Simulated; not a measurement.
The structure below was handed to an optimiser as a first guess. C3H6F2 (intended: SMILES C[C@@H](F)CF), torsions set: F3-C2-C4-F5 = 60 deg, H6-C1-C2-F3 = 180 deg.

```xyz
11

C      1.1512     0.5081    -0.2564
C      0.0755    -0.5757    -0.2298
F      0.5128    -1.6329     0.5490
C     -1.2416    -0.0446     0.3343
F     -1.0665     0.3928     1.6354
H      0.8203     1.3678    -0.8772
H      2.0843     0.0961    -0.6952
H      1.3691     0.8629     0.7736
H     -0.0938    -0.9462    -1.2640
H     -1.5916     0.8091    -0.2837
H     -2.0197    -0.8374     0.3139
```
Charge 0, spin multiplicity 1.

Problem. What does the optimisation end at, by PBE0-D3(BJ)/def2-TZVP, restricted?

Solution. After 7 energy evaluations the energy has fallen by 1.76 kcal/mol and the intended bonds are there. The end point (C1): minimum. The set torsions now read 72, 177°.

Final geometry:
Distances (Å): C1–C2 1.507, C1–H6 1.092, C1–H7 1.090, C1–H8 1.090, C2–F3 1.389, C2–C4 1.506, C2–H9 1.098, C4–F5 1.378, C4–H10 1.095, C4–H11 1.093; angles (°): C2–C1–H6 110.3, C2–C1–H7 110.0, C2–C1–H8 110.2, H6–C1–H7 108.5, H6–C1–H8 108.6, H7–C1–H8 109.1, C1–C2–F3 108.9, C1–C2–C4 114.1, C1–C2–H9 110.8, F3–C2–C4 108.9, F3–C2–H9 106.7, C4–C2–H9 107.2, C2–C4–F5 111.4, C2–C4–H10 109.6, C2–C4–H11 109.9, F5–C4–H10 108.2, F5–C4–H11 108.1, H10–C4–H11 109.5.

Bonds are judged by distance (1.2 times the sum of covalent radii, 1.32 for bridging hydrogen, 1.5 where pieces are held stiffly; atoms across a flat four-ring of two O, N, S or halogen bridges, and doubly bridged s-block atoms, are not joined).
